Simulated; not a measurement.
Input (CCSD(T,full)/cc-pwCVTZ):
A basis named .json is the Basis Set Exchange file of that set.

Input:
```yaml
crystal:
  periodic: [false, false, false]
  atoms:
    - {symbol: C, position_ang: [-2.63274307, -0.29139094, -0.22177699]}
    - {symbol: C, position_ang: [-1.15382349, -0.42222108, -0.58585437]}
    - {symbol: C, position_ang: [-0.32048590, 0.82129737, -0.22804780]}
    - {symbol: C, position_ang: [1.14692349, 0.68901353, -0.51042971]}
    - {symbol: C, position_ang: [1.96995171, -0.05611019, 0.30528580]}
    - {symbol: O, position_ang: [1.66994984, -0.69651074, 1.35820230]}
    - {symbol: H, position_ang: [-2.75174753, -0.11854350, 0.85211213]}
    - {symbol: H, position_ang: [-3.20515367, -1.18889632, -0.47895226]}
    - {symbol: H, position_ang: [-3.09433055, 0.55660060, -0.74030290]}
    - {symbol: H, position_ang: [-0.70970128, -1.27046692, -0.06003602]}
    - {symbol: H, position_ang: [-1.04969547, -0.62413953, -1.65806017]}
    - {symbol: H, position_ang: [-0.47126566, 1.00442873, 0.84611696]}
    - {symbol: H, position_ang: [-0.74492372, 1.68815579, -0.75628548]}
    - {symbol: H, position_ang: [1.56674638, 1.15765651, -1.39521880]}
    - {symbol: H, position_ang: [3.04153646, -0.07624140, -0.03005359]}
basis:
  gaussian:
    orbitals: cc-pwCVTZ.json
total_charge: -1
magnetization: {spin_polarized: false}
correlation: {method: ccsd_t, frozen_orbitals: {C: 0, H: 0, O: 0}}
```

Output:

```
Functional definition: HF
integrals: 5.42 GiB planned
2218 factors; integrals over basis functions are off by at most 9.0e-4 eV
2.28 GiB of device memory are held for the factors and their scratch space
mean field: 2.42 GiB planned
mean field evaluation 1: about -7329.3013 eV, gradient 3.7e1 eV
mean field evaluation 2: about -7329.8304 eV, gradient 3.7e1 eV
mean field evaluation 4: about -7333.4602 eV, gradient 6.7e0 eV
mean field evaluation 8: about -7333.5718 eV, gradient 3.8e-1 eV
mean field evaluation 16: about -7333.5729 eV, gradient 3.1e-6 eV
mean field -7333.57288860 eV, -269.5038327818 hartree, gradient 3.1e-6 eV, S^2 0.000000; 0 other end points of the search recorded, 0 dependent functions left out
reference -7333.57288860 eV, -269.5038327818 hartree; 24, 24 occupied and 360, 360 virtual orbitals, 2218 factors
second order -38.22978573 eV of doubles, -0.00000000 eV of singles
coupled cluster: 37.28 GiB planned
cycle   1  -38.59228086 eV  change   -3.6e-1 eV  update   1.3e-1
cycle   2  -39.39378258 eV  change   -8.0e-1 eV  update   4.2e-2
cycle   3  -39.60229946 eV  change   -2.1e-1 eV  update   2.3e-2
cycle   4  -39.59487755 eV  change    7.4e-3 eV  update   6.7e-3
cycle   5  -39.58816196 eV  change    6.7e-3 eV  update   3.4e-3
cycle   6  -39.58956124 eV  change   -1.4e-3 eV  update   1.2e-3
cycle   7  -39.58963527 eV  change   -7.4e-5 eV  update   5.0e-4
cycle   8  -39.58932586 eV  change    3.1e-4 eV  update   1.8e-4
cycle   9  -39.58926894 eV  change    5.7e-5 eV  update   8.3e-5
cycle  10  -39.58934640 eV  change   -7.7e-5 eV  update   3.8e-5
cycle  11  -39.58929356 eV  change    5.3e-5 eV  update   1.9e-5
perturbative correction -1.48077526 eV, -0.0544174871 hartree
Total energy: -7374.64295742 eV, -271.0131299725 hartree
```

It need not be the lowest isomer of its formula. Whether it binds its extra electron was not tested at this geometry.
